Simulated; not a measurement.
Two structures of C₂H₁₀BN, closed shell, reached by relaxing down either side of one saddle point (PBE0-D4/def2-TZVP). Energies are electronic, without zero-point energy. Basis: def2-TZVPP and def2-QZVPP; cores frozen in the correlated methods. Extrapolation: Hartree–Fock as exp(−7.88 √X), correlation as X^−2.97. First:

```xyz
14
angstrom
B -0.9644 -0.4933 0.0828
C 0.0769 -1.4943 0.7884
H -1.2237 -0.7648 -1.0777
H -1.9773 -0.3046 0.7358
H -0.0801 1.3075 0.9388
N -0.2948 1.0025 -0.0069
C 0.9037 1.1049 -0.8501
H 0.4010 -1.1568 1.7830
H 0.9818 -1.7007 0.2044
H -0.4061 -2.4637 0.9454
H -1.0158 1.6271 -0.3540
H 1.2749 2.1302 -0.9022
H 0.6484 0.7493 -1.8472
H 1.6753 0.4566 -0.4403
```

Second:

B1  (-1.537, 0.085, -0.951)
C2  (0.602, -1.468, 1.721)
H3  (-1.103, -0.924, -1.430)
H4  (-2.687, 0.201, -0.638)
H5  (0.241, -0.451, 1.865)
N6  (-0.682, 1.153, -0.753)
C7  (0.729, 1.203, -1.056)
H8  (0.981, -1.860, 2.665)
H9  (1.401, -1.469, 0.980)
H10  (-0.217, -2.094, 1.368)
H11  (-1.044, 2.004, -0.350)
H12  (1.328, 1.372, -0.156)
H13  (0.958, 1.998, -1.772)
H14  (1.030, 0.251, -1.493)
(Å)

Q: Which bonds change from the first to the second?

A: CH₅B ([BH2][CH3]) + CH₅N ([CH3][NH2]) → CH₆BN ([BH2][NH][CH3]) + CH₄; bonds formed: C2–H5; dative contacts that become bonds: B1–N6; bonds broken: B1–C2, H5–N6.

Q: Give the saddle point's structure and its height above each. (An estimate is asked for; the value comes from the calculation.)

A: By the calculation: 1.987 eV above the first and 2.353 eV above the second (CCSD(T) at an estimated basis limit (MP2 extrapolated from triple and quadruple zeta, plus CCSD(T) − MP2 in triple zeta)).
| atom | x (Å) | y (Å) | z (Å) |
| --- | --- | --- | --- |
| B1 | -0.8719 | -0.4377 | -0.1215 |
| C2 | 0.0691 | -1.3450 | 1.1750 |
| H3 | -0.6518 | -1.0560 | -1.1281 |
| H4 | -1.9984 | -0.4140 | 0.2937 |
| H5 | 0.1437 | -0.0559 | 0.7756 |
| N6 | -0.1757 | 0.9621 | -0.0720 |
| C7 | 0.7451 | 1.3279 | -1.1240 |
| H8 | -0.0524 | -1.0965 | 2.2334 |
| H9 | 1.1043 | -1.6316 | 0.9739 |
| H10 | -0.5587 | -2.2143 | 0.9784 |
| H11 | -0.7661 | 1.7184 | 0.2348 |
| H12 | 1.2944 | 2.2385 | -0.8697 |
| H13 | 0.2430 | 1.4778 | -2.0886 |
| H14 | 1.4753 | 0.5264 | -1.2610 |

T1 diagnostic: at most 0.012.

The step is the kind of exchange with an N–H group that builds nitride films in atomic layer and chemical vapour deposition.

Labels in which every atom is bracketed show which atoms are joined, not bond orders.

For scale, one of the runs: CCSD(T)/def2-TZVPP, 264 basis functions, launched by `dft run in.yaml --threads 4 --pin off --events-out ev --progress --plain --max-ram 9574MiB`. Hardware: 4 CPU threads of an Intel Xeon, shared host. Wall time 2.9 min; peak host memory 6.8 GiB.
